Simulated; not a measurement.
The gradient vanishes at this geometry of TiF2Cl2.

```xyz
5

Ti    -0.0480    -0.0832     0.0000
F     -0.5567    -0.9642     1.4299
F     -0.5567    -0.9642    -1.4299
Cl     2.1318     0.1101     0.0000
Cl    -0.9705     1.9013     0.0000
```
Charge 0, spin multiplicity 1.

Question: Is this stationary point a minimum or a saddle point for PBE/def2-TZVP, restricted? Give the evidence from the Hessian.

Answer: Minimum. Modes (cm⁻¹): 120, 152, 158, 181, 195, 428 (the lowest ones).
